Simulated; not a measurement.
Nd18+, 42 electrons, occupied as [Kr] 4d6 (the NIST ground configuration). Calculated with a radial shooting solver on a logarithmic mesh with Libxc functionals: Dirac Kohn-Sham, PBE, spin-unpolarised, spherical densities, point nucleus; open shells fill j = l - 1/2 first.

Unscreened Slater integrals over Kohn-Sham orbitals (cm^-1). Large and small components are both included.

integral          value
F0(4d5/2,4d5/2)  311240
F2(4d5/2,4d5/2)  159920
F4(4d5/2,4d5/2)  108330
F0(4d5/2,4d3/2)  312870
F2(4d5/2,4d3/2)  160640
G2(4d5/2,4d3/2)  160320
G4(4d5/2,4d3/2)  108600
F0(4d5/2,4p3/2)  316310
F2(4d5/2,4p3/2)  163730
G1(4d5/2,4p3/2)  206300
G3(4d5/2,4p3/2)  130970
F0(4d5/2,4p1/2)  321840
G3(4d5/2,4p1/2)  132730
F0(4d3/2,4d3/2)  314540
F2(4d3/2,4d3/2)  161420
F0(4d3/2,4p3/2)  318010
F2(4d3/2,4p3/2)  164540
G1(4d3/2,4p3/2)  206630
G3(4d3/2,4p3/2)  131330
F0(4d3/2,4p1/2)  323670
G1(4d3/2,4p1/2)  211680
F0(4p3/2,4p3/2)  322160
F2(4p3/2,4p3/2)  169490
F0(4p3/2,4p1/2)  327960
G2(4p3/2,4p1/2)  171090
F0(4p1/2,4p1/2)  334250

Time and hardware: the run behind this took 0.15 s of wall time on one thread of Arm Neoverse N1. The host was shared with other jobs.
